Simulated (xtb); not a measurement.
C4H12O4Ti, triplet, geometry from GFN2-xTB (such geometries of metal compounds can be far from the true shape) (the multiplicity is a formal guess). Base run: GFN2-xTB (xtb).

xtb was given this input:
```
$ xtb mol.xyz --gfn 2 --chrg 0 --uhf 2 --json

# file mol.xyz
21

Ti     0.20428409     0.01719143     0.18943717
O     -1.57175937     0.20905870     0.43486864
C     -1.71222896     0.89942815     1.63310933
H     -0.90505706     1.65838599     1.73697637
H     -2.68926980     1.40893968     1.65796989
H     -1.64383368     0.20814387     2.49136806
O      0.91106053    -0.81005718    -1.30941650
C      0.09971377    -0.83738829    -2.42374965
H      0.29934767     0.04691736    -3.05934113
H      0.32335633    -1.72874078    -3.03387543
H     -0.97718831    -0.83599539    -2.14945761
O      0.70581010    -1.19491738     1.45638054
C      0.46012773    -2.44463085     0.95879222
H      0.83287232    -2.48166689    -0.09879669
H      1.01062645    -3.20725035     1.53532784
H     -0.62041800    -2.68550771     0.94558554
O      0.77138312     1.73121427     0.00232228
C      0.09178883     2.38925700    -1.00172632
H     -0.96831077     2.05667919    -1.04842929
H      0.12466019     3.47818711    -0.82992120
H      0.55060104     2.18131338    -1.98681744
```

Each row names what was changed in the base input (with any setting that the change needs).

```
change                         ΔE vs base (kcal/mol)  SCF cycles        outcome
-----------------------------  ---------------------  ----------  -------------
base                                           0.000          18      converged
charge = 0; multiplicity = 7                       -           -  not converged
charge = 0; multiplicity = 5                   119.3          25      converged
charge = 1; multiplicity = 2                   222.4          18      converged
charge = 1; multiplicity = 4                   303.7          23      converged
charge = 2; multiplicity = 3                   636.6          26      converged
charge = 0; multiplicity = 1                   -75.4          11      converged
charge = -1; multiplicity = 2                 -184.0          11      converged
```

All states are at the same geometry, so the differences are vertical. In GFN-xTB differences between charges lack an empirical shift and aren't ionisation energies, and spin states lack spin polarisation.
